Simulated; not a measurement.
MoCp(NO)2(CN) (C6H5MoN3O2). Charge 0, multiplicity 3. Geometry PBE-D4/def2-SVP; atoms count from 1.

```xyz
17

Mo   -0.540   -0.261   -0.487
C     0.994    1.441    0.179
C     1.721    0.212    0.073
C     1.219   -0.686    1.069
C     0.165   -0.017    1.777
C     0.026    1.293    1.229
H     1.137    2.332   -0.445
H     2.522   -0.003   -0.645
H     1.565   -1.712    1.246
H    -0.429   -0.440    2.597
H    -0.693    2.056    1.554
N    -1.890    0.830   -1.166
O    -2.713    1.602   -1.531
N    -1.626   -1.723   -0.094
O    -2.273   -2.654    0.256
C     0.159   -0.950   -2.301
N     0.657   -1.323   -3.311
```

In the def2 sets Mo takes a core potential; there is no spin–orbit coupling. Single mean-field runs in def2-TZVP are fitted with def2-universal-jkfit. The charge 0 triplet is spin-contaminated (final ⟨S²⟩ up to 2.15, 2.00 for a pure state). At PBE0-D4/def2-TZVP a singlet of charge 0 lies 1.31 eV below the triplet, each at its own geometry.

Q: Estimate the Mulliken populations from the PBE0/def2-TZVP orbitals of the program.

A: 
```json
{"atom": "Mo1", "charge (e)": "0.66", "spin (α − β)": "0.03", "d electrons": "4.28"}
{"atom": "C2", "charge (e)": "-0.15", "spin (α − β)": "0.07", "d electrons": "–"}
{"atom": "C3", "charge (e)": "-0.14", "spin (α − β)": "-0.02", "d electrons": "–"}
{"atom": "C4", "charge (e)": "-0.15", "spin (α − β)": "0.07", "d electrons": "–"}
{"atom": "C5", "charge (e)": "-0.13", "spin (α − β)": "-0.02", "d electrons": "–"}
{"atom": "C6", "charge (e)": "-0.13", "spin (α − β)": "-0.02", "d electrons": "–"}
{"atom": "H7", "charge (e)": "0.17", "spin (α − β)": "0.00", "d electrons": "–"}
{"atom": "H8", "charge (e)": "0.17", "spin (α − β)": "0.00", "d electrons": "–"}
{"atom": "H9", "charge (e)": "0.17", "spin (α − β)": "0.00", "d electrons": "–"}
{"atom": "H10", "charge (e)": "0.16", "spin (α − β)": "0.00", "d electrons": "–"}
{"atom": "H11", "charge (e)": "0.16", "spin (α − β)": "0.00", "d electrons": "–"}
{"atom": "N12", "charge (e)": "-0.06", "spin (α − β)": "0.49", "d electrons": "–"}
{"atom": "O13", "charge (e)": "-0.20", "spin (α − β)": "0.43", "d electrons": "–"}
{"atom": "N14", "charge (e)": "-0.06", "spin (α − β)": "0.50", "d electrons": "–"}
{"atom": "O15", "charge (e)": "-0.20", "spin (α − β)": "0.44", "d electrons": "–"}
{"atom": "C16", "charge (e)": "-0.20", "spin (α − β)": "-0.12", "d electrons": "–"}
{"atom": "N17", "charge (e)": "-0.08", "spin (α − β)": "0.17", "d electrons": "–"}
```
Mulliken values depend strongly on the basis.

Q: Where does the spin sit?

A: Summed by element: Mo 0.03, C -0.05, H 0.00, N 1.16, O 0.87, of 2 unpaired in all. Largest on single atoms: N14 0.50, N12 0.49, O15 0.44.

Q: And the Mayer bond orders between heavy atoms (over 0.3)?

A: Mo1–C2 0.36 (2.39 Å); Mo1–C3 0.36 (2.38 Å); Mo1–C4 0.36 (2.39 Å); Mo1–C5 0.35 (2.38 Å); Mo1–C6 0.35 (2.38 Å); Mo1–N12 1.28 (1.86 Å); Mo1–N14 1.28 (1.86 Å); Mo1–C16 0.98 (2.06 Å); C2–C3 1.30 (1.43 Å); C2–C6 1.22 (1.44 Å); C3–C4 1.30 (1.43 Å); C4–C5 1.22 (1.44 Å); C5–C6 1.31 (1.43 Å); N12–O13 1.74 (1.19 Å); N14–O15 1.74 (1.19 Å); C16–N17 2.84 (1.19 Å).
